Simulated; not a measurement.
A nudged elastic band was laid between two geometries of BF2H2N + H2 (8 atoms, charge 0, multiplicity 1).

Level of theory: RKS PBE0-D4/def2-mTZVP.

```yaml
movable_images: 7
climbing_image: yes
spring: 5.0 eV/Å²
optimiser: quadratic models (default)
start_path: through a guess of the saddle point
force_threshold: 0.03 eV/Å
iteration_limit: 60
end_points: relaxed
```

First end point:

```xyz
8
Properties=species:S:1:pos:R:3
B 0.052 -0.438 0.364
N 0.067 -0.541 1.752
H -0.766 -0.696 2.295
H 0.914 -0.485 2.292
F 1.175 -0.246 -0.325
F -1.086 -0.529 -0.321
H -0.370 2.910 0.274
H -0.327 2.580 0.940
```

Last end point:

```xyz
8
Properties=species:S:1:pos:R:3
B 0.037 0.406 0.065
N -0.103 0.297 1.729
H -0.413 -0.642 1.975
H 0.789 0.468 2.185
F 0.997 -0.542 -0.228
F -1.224 0.057 -0.375
H 0.360 1.550 -0.169
H -0.783 0.962 2.088
```

**Question.** Which bonds break or form, and what moves?

**Answer.** Bonds broken: H7–H8. Bonds formed: B1–H7, N2–H8. BF2H2N + H2 becomes BF2H4N.

**Question.** What energy profile does the band end with?

**Answer.** It converged. The highest image is number 4 of 0 to 8, 1.90 eV above the first end and 1.91 eV above the last; the last end lies 0.01 eV below the first. Neighbouring images differ by up to 1.4 eV, so the band resolves the path poorly. A vibrational analysis at the climbing image gives one clearly imaginary mode, 1534i cm⁻¹: a first-order saddle point. The orbitals stay closed-shell, which can raise the energy where a bond breaks towards radicals; this wasn't checked here.

```json
{"image": "0", "path coordinate (Å)": "0.00", "energy (eV)": "0.00", "H7–H8 (Å)": "0.74", "B1–H7 (Å)": "3.38", "N2–H8 (Å)": "3.25"}
{"image": "1", "path coordinate (Å)": "0.56", "energy (eV)": "0.01", "H7–H8 (Å)": "0.74", "B1–H7 (Å)": "2.88", "N2–H8 (Å)": "2.86"}
{"image": "2", "path coordinate (Å)": "1.12", "energy (eV)": "0.13", "H7–H8 (Å)": "0.74", "B1–H7 (Å)": "2.44", "N2–H8 (Å)": "2.42"}
{"image": "3", "path coordinate (Å)": "1.68", "energy (eV)": "0.71", "H7–H8 (Å)": "0.77", "B1–H7 (Å)": "1.94", "N2–H8 (Å)": "1.90"}
{"image": "4", "path coordinate (Å)": "2.23", "energy (eV)": "1.90", "H7–H8 (Å)": "1.03", "B1–H7 (Å)": "1.46", "N2–H8 (Å)": "1.36"}
{"image": "5", "path coordinate (Å)": "2.83", "energy (eV)": "0.55", "H7–H8 (Å)": "1.68", "B1–H7 (Å)": "1.24", "N2–H8 (Å)": "1.03"}
{"image": "6", "path coordinate (Å)": "3.43", "energy (eV)": "0.05", "H7–H8 (Å)": "2.38", "B1–H7 (Å)": "1.21", "N2–H8 (Å)": "1.01"}
{"image": "7", "path coordinate (Å)": "4.03", "energy (eV)": "0.02", "H7–H8 (Å)": "2.48", "B1–H7 (Å)": "1.21", "N2–H8 (Å)": "1.02"}
{"image": "8", "path coordinate (Å)": "4.62", "energy (eV)": "-0.01", "H7–H8 (Å)": "2.60", "B1–H7 (Å)": "1.21", "N2–H8 (Å)": "1.02"}
```

**Question.** What is the geometry of the highest image?

**Answer.** 
```xyz
8
Properties=species:S:1:pos:R:3:forces:R:3
B -0.028 0.214 0.248 0.00 0.00 0.01
N -0.018 0.102 1.785 0.00 0.00 0.00
H -0.816 -0.334 2.229 0.00 0.00 0.00
H 0.858 -0.132 2.233 0.00 0.00 0.00
F 1.167 0.000 -0.337 0.00 0.00 0.00
F -1.137 -0.277 -0.342 0.00 0.00 0.00
H -0.202 1.659 0.243 0.00 0.00 0.00
H -0.164 1.323 1.211 0.00 0.00 0.00
```

Time of the run: 110 s on 2 threads of Intel(R) Xeon(R) Platinum 8488C (Sapphire Rapids), with other jobs on the host, peak memory 0.17 GiB.
